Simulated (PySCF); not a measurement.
Chain-length series, n-germane fluoro/fluoro (end groups after the name). All species are isolated molecules in the gas phase. One relaxed conformer stands for each flexible species; it need not be the lowest. Strings in code marks are SMILES.

Computed with PBE-D3(BJ)/def2-TZVP // PBE-D3(BJ)/def2-SVP run with PySCF 2.14.0. All candidates: neutral, multiplicity 1. Excitations are Tamm–Dancoff values on a coarser integration grid. The basis has no diffuse functions, so Rydberg states are missing or too high.

The LUMO comes out as -2.23 eV and the T1 excitation (TDA) comes out as 4.76 eV. The brightest of the four lowest singlets (TDA) is 6.92 eV.

Question: Name which member has these values.
(A) `[F][GeH2][GeH2][GeH2][GeH2][GeH2][GeH2][GeH2][GeH2][GeH2][F]`
(B) `[F][GeH2][GeH2][GeH2][GeH2][F]`
(C) `[F][GeH2][GeH2][GeH2][GeH2][GeH2][GeH2][GeH2][F]`
(D) `[F][GeH2][GeH2][F]` (F–Ge–Ge–F torsion 177°)

Answer: D, `[F][GeH2][GeH2][F]` (F–Ge–Ge–F torsion 177°). The others give `[F][GeH2][GeH2][GeH2][GeH2][F]`: -2.19 eV, 4.44 eV, 5.29 eV; `[F][GeH2][GeH2][GeH2][GeH2][GeH2][GeH2][GeH2][GeH2][GeH2][F]`: -2.43 eV, 3.71 eV, 4.25 eV; `[F][GeH2][GeH2][GeH2][GeH2][GeH2][GeH2][GeH2][F]`: -2.38 eV, 3.90 eV, 4.57 eV
